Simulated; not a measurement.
Geometry optimisation, RKS B3LYP/def2-SVP.

Input:

```yaml
crystal:
  periodic: [false, false, false]
  atoms:
    - { symbol: S, position_ang: [0.2757, -2.6835, -0.4073] }
    - { symbol: B, position_ang: [-0.4765, -0.9065, -0.6257] }
    - { symbol: C, position_ang: [-0.0502, 0.2476, 0.3124] }
    - { symbol: C, position_ang: [0.8573, 0.421, 1.3296] }
    - { symbol: C, position_ang: [0.5641, 1.6019, 1.4805] }
    - { symbol: C, position_ang: [-0.2934, 1.7582, 0.5311] }
    - { symbol: H, position_ang: [1.3232, -2.3621, -1.2881] }
    - { symbol: H, position_ang: [-1.2181, -0.666, -1.4867] }
    - { symbol: H, position_ang: [-0.8936, 2.5431, 0.137] }
basis:
  gaussian: { orbitals: def2-SVP }
hamiltonian:
  xc: b3lyp
relax:
  f_tol: 0.02
  max_steps: 50
```

Command:

```bash
$ dft run input.yaml --threads 2 --pin off --max-ram 3072MiB --backend cpu --events-out ev --progress --plain --runs-dir out
```

Where does it end, and by what steps?

The run converged. After 20 steps the energy has fallen by 4.441 eV; H7 moved furthest, 1.34 Å. The start is strongly strained (largest force component 9 eV/Å).

```json
{"step": "0", "energy less start (eV)": "0.0000", "largest force component (eV/Å)": "9.341", "accepted": "yes"}
{"step": "1", "energy less start (eV)": "-0.9888", "largest force component (eV/Å)": "3.405", "accepted": "yes"}
{"step": "2", "energy less start (eV)": "-1.8669", "largest force component (eV/Å)": "4.079", "accepted": "yes"}
{"step": "3", "energy less start (eV)": "-2.6471", "largest force component (eV/Å)": "4.439", "accepted": "yes"}
{"step": "4", "energy less start (eV)": "-3.3761", "largest force component (eV/Å)": "3.147", "accepted": "yes"}
{"step": "5", "energy less start (eV)": "-3.8696", "largest force component (eV/Å)": "1.687", "accepted": "yes"}
{"step": "6", "energy less start (eV)": "-4.1254", "largest force component (eV/Å)": "0.994", "accepted": "yes"}
{"step": "7", "energy less start (eV)": "-4.2814", "largest force component (eV/Å)": "1.036", "accepted": "yes"}
{"step": "8", "energy less start (eV)": "-4.3870", "largest force component (eV/Å)": "0.458", "accepted": "yes"}
{"step": "9", "energy less start (eV)": "-4.4157", "largest force component (eV/Å)": "0.413", "accepted": "yes"}
{"step": "10", "energy less start (eV)": "-4.4319", "largest force component (eV/Å)": "0.102", "accepted": "yes"}
{"step": "11", "energy less start (eV)": "-4.4341", "largest force component (eV/Å)": "0.051", "accepted": "yes"}
{"step": "12", "energy less start (eV)": "-4.4365", "largest force component (eV/Å)": "0.072", "accepted": "yes"}
{"step": "13", "energy less start (eV)": "-4.4380", "largest force component (eV/Å)": "0.084", "accepted": "yes"}
{"step": "14", "energy less start (eV)": "-4.4390", "largest force component (eV/Å)": "0.069", "accepted": "yes"}
{"step": "15", "energy less start (eV)": "-4.4399", "largest force component (eV/Å)": "0.067", "accepted": "yes"}
{"step": "16", "energy less start (eV)": "-4.4404", "largest force component (eV/Å)": "0.052", "accepted": "yes"}
{"step": "17", "energy less start (eV)": "-4.4389", "largest force component (eV/Å)": "0.170", "accepted": "no"}
{"step": "18", "energy less start (eV)": "-4.4406", "largest force component (eV/Å)": "0.033", "accepted": "yes"}
{"step": "19", "energy less start (eV)": "-4.4407", "largest force component (eV/Å)": "0.031", "accepted": "yes"}
{"step": "20", "energy less start (eV)": "-4.4407", "largest force component (eV/Å)": "0.007", "accepted": "yes"}
```

```xyz
9
Properties=species:S:1:pos:R:3
S 0.597 -2.320 -0.216
B -0.031 -0.744 -0.762
C 0.207 0.495 0.136
C 1.227 1.004 1.069
C 0.078 1.190 1.912
C -0.502 1.574 0.650
H 0.176 -3.057 -1.270
H -0.619 -0.630 -1.804
H -1.044 2.442 0.268
```

Run time: 100 s on 2 threads of Arm Neoverse N1, on a shared host, peak memory 0.23 GiB.
